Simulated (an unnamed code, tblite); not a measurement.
Removing and adding an electron: trans-Cu(OH)2(SMe2)2 (C4H14CuO2S2). Total charge 0; doublet. Geometry: PBE-D4/def2-SVP. The unnamed code, gas phase; energy differences of separate SCF runs; the oxidised species is a singlet (the triplet lies 0.74 eV higher at PBE0-D4/def2-TZVP); the reduced species is a singlet (the triplet lies 2.10 eV higher at PBE0-D4/def2-TZVP).

Cartesian coordinates in Å:
```
Cu 0.076 -0.076 -0.009
O -0.102 -0.561 1.786
H 0.452 -0.005 2.363
S 1.695 1.771 0.456
C 0.868 2.959 -0.649
C 2.949 1.117 -0.691
H 0.484 2.364 -1.507
H 1.579 3.752 -0.955
H 0.036 3.409 -0.075
H 2.398 0.689 -1.556
H 3.651 1.922 -0.985
H 3.501 0.326 -0.148
O 0.361 0.302 -1.815
H -0.260 -0.188 -2.384
S -1.826 -1.640 -0.442
C -2.877 -0.942 0.872
C -1.062 -3.011 0.481
H -2.188 -0.653 1.696
H -3.639 -1.684 1.183
H -3.380 -0.053 0.447
H -0.537 -2.557 1.350
H -1.837 -3.742 0.784
H -0.342 -3.498 -0.203
```

The xTB rows come from tblite. LC-ωPBE has ω = 0.4 bohr⁻¹. No other spin state of charge 0 was run.

Problem. Estimate orbital energies and vertical ionisation energies and electron affinities at: GFN1-xTB; GFN2-xTB; PBE-D4/def2-TZVP; PBE0-D4/def2-TZVP; LC-ωPBE/def2-TZVP.

Solution. 
| level | −HOMO (eV) | vertical IE (eV) | −LUMO (eV) | vertical EA (eV) | HOMO–LUMO gap (eV) | IE − EA (eV) | remarks |
| --- | --- | --- | --- | --- | --- | --- | --- |
| GFN1-xTB | – | 11.51 | – | 6.30 | – | 5.20 | – |
| GFN2-xTB | – | 11.27 | – | 5.65 | – | 5.61 | – |
| PBE-D4/def2-TZVP | 4.13 | 6.61 | 3.40 | 0.76 | 0.73 | 5.85 | HOMO above zero (-1 singlet) |
| PBE0-D4/def2-TZVP | 5.85 | 7.36 | 2.25 | 0.68 | 3.60 | 6.68 | HOMO above zero (-1 singlet) |
| LC-ωPBE/def2-TZVP | 8.41 | 7.90 | 0.45 | 0.97 | 7.97 | 6.93 | – |

   A HOMO above zero means that the electron is unbound at that level or that self-interaction error raises the level; the energy of removing that electron tells which. HOMO and LUMO are the levels of the spin that leaves or enters (xTB has no such levels and no spin-polarisation term). Other spin states of the ions may lie lower, which would lower the ionisation energy or raise the affinity. Raw xTB energy differences between charge states are shifted by several eV; the methods need an empirical correction for them. Sets without diffuse functions give affinities that are too small.

Wall-clock times with 23 atoms in the input: PBE-D4/def2-TZVP single point in the unnamed code (3 runs), 6 to 8 s each on one NVIDIA H100 GPU, with 2 threads; LC-wPBE/def2-TZVP single point in the unnamed code (3 runs), 8.5 to 12 s each on one NVIDIA H100 GPU, with 2 threads; PBE0-D4/def2-TZVP single point in the unnamed code (3 runs), 7 to 9 s each on one NVIDIA H100 GPU, with 2 threads. They ran on 2 threads of AMD EPYC 7R13, plus one NVIDIA H100 GPU. Each time covers all that its run computed. The hosts and some GPUs were shared, and the unnamed code was a development build.
